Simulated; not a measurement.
Input (B3LYP-D3(BJ)/def2-TZVP):

Input:
```yaml
crystal:
  periodic: [false, false, false]
  atoms:
    - {symbol: C, position_ang: [-1.62467461, 0.21223079, 0.08241842]}
    - {symbol: C, position_ang: [-1.00911023, -1.18319539, 0.12157584]}
    - {symbol: C, position_ang: [0.42262696, -1.12350781, 0.64139932]}
    - {symbol: C, position_ang: [1.29542743, -0.21740428, -0.23628471]}
    - {symbol: C, position_ang: [0.65327696, 1.21062570, -0.26562137]}
    - {symbol: C, position_ang: [-0.77506311, 1.13779313, -0.78256890]}
    - {symbol: N, position_ang: [2.63113633, -0.08621807, 0.12941900]}
    - {symbol: H, position_ang: [-1.68082392, 0.61341637, 1.09716941]}
    - {symbol: H, position_ang: [-2.64057628, 0.16093624, -0.31396473]}
    - {symbol: H, position_ang: [-1.60648131, -1.83593023, 0.76170967]}
    - {symbol: H, position_ang: [-1.01082192, -1.60966724, -0.88450632]}
    - {symbol: H, position_ang: [0.85797967, -2.12610741, 0.65184678]}
    - {symbol: H, position_ang: [0.42870130, -0.74328102, 1.66725627]}
    - {symbol: H, position_ang: [1.27894676, -0.56395868, -1.28214026]}
    - {symbol: H, position_ang: [0.67089524, 1.60857377, 0.75062139]}
    - {symbol: H, position_ang: [1.27009402, 1.84876459, -0.89734381]}
    - {symbol: H, position_ang: [-0.77450235, 0.77655239, -1.81323297]}
    - {symbol: H, position_ang: [-1.20057280, 2.14431075, -0.77925332]}
    - {symbol: H, position_ang: [2.77404547, -0.27344879, 1.12043119]}
basis:
  gaussian:
    orbitals: def2-TZVP
hamiltonian:
  xc: b3lyp
  dispersion: d3bj
magnetization: {spin_polarized: true, initial_magnetization: 1}
relax: {f_tol: 0.002, max_steps: 150}
```

End of the output:

```
integrals: 0.28 GiB planned
1763 factors; their error is unknown
0.42 GiB of the device are held for the grids
1.94 GiB of device memory are held for the factors and their scratch space
mean field: 2.48 GiB planned
mean field evaluation 96: about -7909.2461 eV, gradient 9.6e0 eV
mean field -7909.58046452 eV, -290.6717207650 hartree, gradient 2.2e-5 eV, S^2 0.753748; 1 other end points of the search recorded, 0 dependent functions left out
the calculation of the forces begins
reference -7909.58077967 eV, -290.6717323466 hartree; 28, 27 occupied and 261, 262 virtual orbitals, 1763 factors
Total energy: -7910.38370487 eV, -290.7012393032 hartree
Atom 0 at    -1.623612     0.211883     0.079224 Å, force     0.000426    -0.000148    -0.000089 eV/Å
Atom 1 at    -1.023579    -1.193872     0.123926 Å, force    -0.000361     0.000123     0.000178 eV/Å
Atom 2 at     0.426566    -1.171404     0.609502 Å, force     0.000409     0.000248     0.000562 eV/Å
Atom 3 at     1.293290    -0.240455    -0.262522 Å, force    -0.000134    -0.000262    -0.001204 eV/Å
Atom 4 at     0.687511     1.177766    -0.272406 Å, force     0.000282    -0.000102     0.000468 eV/Å
Atom 5 at    -0.762321     1.157290    -0.758971 Å, force    -0.000443     0.000365    -0.000033 eV/Å
Atom 6 at     2.662005    -0.228417     0.173869 Å, force    -0.000186     0.000085     0.000820 eV/Å
Atom 7 at    -1.698263     0.603452     1.099908 Å, force     0.000324    -0.000013     0.000010 eV/Å
Atom 8 at    -2.641103     0.176146    -0.317031 Å, force     0.000074    -0.000079    -0.000154 eV/Å
Atom 9 at    -1.618850    -1.841018     0.772559 Å, force     0.000212    -0.000144    -0.000167 eV/Å
Atom 10 at    -1.060938    -1.636397    -0.877118 Å, force    -0.000030     0.000018    -0.000022 eV/Å
Atom 11 at     0.852731    -2.176222     0.601494 Å, force    -0.000202    -0.000047    -0.000091 eV/Å
Atom 12 at     0.464182    -0.813490     1.644902 Å, force    -0.000233     0.000048     0.000021 eV/Å
Atom 13 at     1.275062    -0.623878    -1.289482 Å, force    -0.000010     0.000110     0.000388 eV/Å
Atom 14 at     0.730116     1.581842     0.745660 Å, force    -0.000115    -0.000071     0.000088 eV/Å
Atom 15 at     1.297581     1.828179    -0.901774 Å, force    -0.000172    -0.000013    -0.000140 eV/Å
Atom 16 at    -0.785845     0.837291    -1.806046 Å, force    -0.000112     0.000109     0.000006 eV/Å
Atom 17 at    -1.173307     2.169376    -0.733632 Å, force     0.000067    -0.000120    -0.000138 eV/Å
Atom 18 at     2.659277     0.132413     1.136867 Å, force     0.000202    -0.000107    -0.000504 eV/Å
Dipole moment:    -0.437520     0.101098     0.140558 e Å
```

It need not be the lowest isomer of its formula.
